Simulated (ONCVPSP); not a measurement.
tellurium (Te): ONCV pseudisation with Wu-Cohen, scalar-relativistic reference atom.

ONCVPSP 4.0.1 input, shortened (lines: element, Z, core and valence counts, functional; n l f; lmax; l rc ep ncon nbas qcut; lloc lpopt rc5 dvloc0; l nproj debl; icmod fcfact rcfact), Wu-Cohen, scalar-relativistic:

```
  Te 52.00    9    2  -118130      upf
    1    0    2.00
    2    0    2.00
    2    1    6.00
    3    0    2.00
    3    1    6.00
    3    2   10.00
    4    0    2.00
    4    1    6.00
    4    2   10.00
    5    0    2.00
    5    1    4.00
    2
    0    1.60    0.00    3    6    4.40
    1    2.25    0.00    4    8    4.40
    2    2.30    0.10    3    7    4.10
    4    5    1.35    0.00
    0    2    2.50
    1    2    1.90
    2    2    2.90
    3    2.00    1.05
```

All-electron outer shells of the reference configuration (Wu-Cohen, scalar-relativistic, ld1.x):

| shell | level (eV) | outermost node (bohr) | outermost maximum (bohr) |
| --- | --- | --- | --- |
| 4p | -114.27 | 0.38 | 0.74 |
| 4d | -41.58 | 0.36 | 0.81 |
| 5s | -15.16 | 0.91 | 1.80 |
| 5p | -5.97 | 1.00 | 2.17 |

(1) Is a potential produced?

## Answers

(1) No. ONCVPSP 4.0.1 stopped with "ERROR pspot: first pseudo wave function has node, program will stop": the optimised pseudo-wave of the first projector has a node, so the radial equation cannot be inverted for a potential. It happened in the s channel.

Run time: the ONCVPSP run behind this lasted 0.32 s of wall time on one thread (processor not recorded).
